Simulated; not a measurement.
Reactions of CH4F2InN, SMILES `C[NH][In]([F])[F]`.

Computed with an electronic-structure code on PBE0-D4/def2-TZVP structures; ΔE is electronic, products minus reactants. CCSD(T)/CBS adds triple-zeta CCSD(T) − MP2 to the extrapolated MP2 energy (def2 sets, frozen cores). This one scheme is used for every species. Functionals use def2-TZVPP. B3LYP here is the variant with VWN-RPA as its local correlation; programs differ in this. Triplets are unrestricted, without spin–orbit coupling. Elements past krypton have def2 core potentials. For Br, In, Se outer-core shells are correlated without core-valence functions, which leaves a few kJ/mol of doubt a bond. Scalar relativity is left out up to krypton. One conformer a species, not always the lowest.

```
                                                               reaction  MP2/CBS(def2) (kJ/mol)  B3LYP-D4 (kJ/mol)  B2PLYP (kJ/mol)  CCSD(T)/CBS(def2) (kJ/mol)
          `C[NH][In]([F])[F]` + `C[SeH]` → `C[Se][In]([F])[F]` + CH₃NH₂                    -106               -109             -105                        -104
`C[NH][In]([F])[F]` + `CC(C)(C)N` → `CC(C)(C)[NH][In]([F])[F]` + CH₃NH₂                     -14                -10               -7                         -13
     `C[NH][In]([F])[F]` + `O[SiH3]` → `[F][In]([F])[O][SiH3]` + CH₃NH₂                     -18                -19              -21                         -20
                `C[NH][In]([F])[F]` + CH₄ → `C[NH][In]([CH3])[F]` + H–F                      50                 65               66                          55
                `C[NH][In]([F])[F]` + HCl → `[F][In]([F])[Cl]` + CH₃NH₂                     -87                -94              -94                         -89
                `C[NH][In]([F])[F]` + HBr → `[F][In]([F])[Br]` + CH₃NH₂                    -111               -115             -115                        -112
                            `C[NH][In]([F])[F]` → `[F][InH][F]` + `C=N`                     137                107              108                         121
                       `C[NH][In]([F])[F]` + H₂ → `C[NH][InH][F]` + H–F                      20                 20               21                          17
                `C[NH][In]([F])[F]` + H₂S → `[F][In]([F])[SH]` + CH₃NH₂                     -79                -84              -83                         -79
          `C[NH][In]([F])[F]` → `[CH2]` (triplet) + `[NH2][In]([F])[F]`                     401                385              382                         390
```

Largest T1 diagnostic: 0.017, for `[F][InH][F]`.

Wall times of runs on species here (2 to 18 atoms): PBE0-D4/def2-TZVPP single point (23 runs), 0.05 to 7 s each on 2 to 4 threads, plus one NVIDIA H100 GPU for one of the runs; B3LYP-D4/def2-TZVPP single point (23 runs), 0.1 to 11 s each on 2 to 4 threads, plus one NVIDIA H100 GPU for one of the runs; PBE0-D4/def2-TZVP relaxation (23 runs), 0.15 to 72 s each on 2 to 4 threads, plus one NVIDIA H100 GPU for 2 of the runs; CCSD(T)/def2-TZVPP single point (23 runs), 0.1 s to 10 min each on 2 to 4 threads, plus one NVIDIA H100 GPU for 2 of the runs; PBE0-D4/def2-TZVP vibrational analysis (22 runs), 0.15 s to 5.1 min each on 2 to 4 threads, plus one NVIDIA H100 GPU for one of the runs. They ran on AMD EPYC 7R13 or Arm Neoverse V2 (where recorded). Some hosts and some GPUs were shared, and the program was a development build.
